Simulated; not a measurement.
`[CH3][Ga]([Cl])[I]` + H–F → `[CH3][GaH][Cl]` + `FI`  (formal exchange of groups at a Ga–I bond)

Gas-phase electronic energies from the program, PBE0-D4/def2-TZVP geometries. CBS: MP2 limit from def2 TZ/QZ plus the TZ coupled-cluster correction, frozen cores. This one scheme is used for every species. Functionals use def2-TZVPP. def2 core potentials past Kr. For Ga, I outer-core shells are correlated without core-valence functions, which leaves a few kJ/mol of doubt a bond. Scalar relativity is left out up to krypton.

CCSD(T)/CBS gives +301.6 kJ/mol.

Task: Another level gave +306.5 kJ/mol. Which?
A. CCSD/def2-TZVPP
B. MP2/def2-TZVPP
C. revPBE/def2-TZVPP
D. B2PLYP/def2-TZVPP

Result: A. CCSD/def2-TZVPP 306.5, B2PLYP 291.3, revPBE 271.1, MP2/def2-TZVPP 330.3 kJ/mol.

Largest T1 diagnostic among the species: 0.012.

From BLYP to BHLYP (50 % exact exchange), in def2-TZVPP and without D4, ΔE moves by +36.8 kJ/mol. The D4 term adds +8.4 kJ/mol with B3LYP and +4.8 kJ/mol with PBE0; it sums over pairs of atoms, weighted by their polarisabilities, and B3LYP, whose exchange is more repulsive, gets the larger term.

B3LYP here is the variant with VWN-RPA as its local correlation; programs differ in this.

CCSD(T)/CBS has its own doubt, a few kJ/mol and more with outer-core shells, so smaller differences from it don't rank the levels.

Wall times of runs on species here (2 to 7 atoms): PBE0-D4/def2-TZVPP single point (4 runs), 0.15 to 11 s each; PBE0-D4/def2-TZVP vibrational analysis (4 runs), 1.2 s to 4.1 min each. They ran on 2 threads of AMD EPYC 7R13 (where recorded). Some hosts were shared with other jobs. The program was a development build.
